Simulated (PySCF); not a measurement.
## Structure and isotropic susceptibility

Computed with GIAO KT3/pcSseg-1 magnetisability, rotational g tensor and spin-rotation constants, non-relativistic, gas phase in PySCF 2.14.0. Geometry: GFN2-xTB.

Each molecule in one low-energy conformer. The parent is C=P(C)(C)C.

(1) How does the isotropic susceptibility change along this series?
- C=P(C)(C)C (base)
- C=P(C)(C)COC (CH3 replaced by CH2OCH3)
- C=C(C)P(=C)(C)C (CH3 replaced by isopropenyl)
- C=P(C)(C)CSC (CH3 replaced by CH2SCH3)
- C#CCP(=C)(C)C (CH3 replaced by propargyl)
- C=P(C)(C)N([SiH3])[SiH3] (CH3 replaced by N(SiH3)2)

Answers

(1) 
| molecule | χ, cgs (10⁻⁶ cm³/mol) | magnetisability anisotropy (10⁻³⁰ J/T²) |
| --- | --- | --- |
| C=P(C)(C)C | -70.8 | 92 |
| C=P(C)(C)COC | -86.5 | 102 |
| C=C(C)P(=C)(C)C | -84.9 | 157 |
| C=P(C)(C)CSC | -98.8 | 125 |
| C#CCP(=C)(C)C | -85.0 | 148 |
| C=P(C)(C)N([SiH3])[SiH3] | -89.4 | 140 |

The isotropic susceptibility is lowest for C=P(C)(C)CSC and highest for C=P(C)(C)C.

Run times: 6 timed runs behind this (inputs of 16 to 21 atoms) needed 45 s to 2.1 min of wall time each (median 91 s), on one thread of Intel Xeon Platinum 8259CL. The hosts were shared with other jobs.
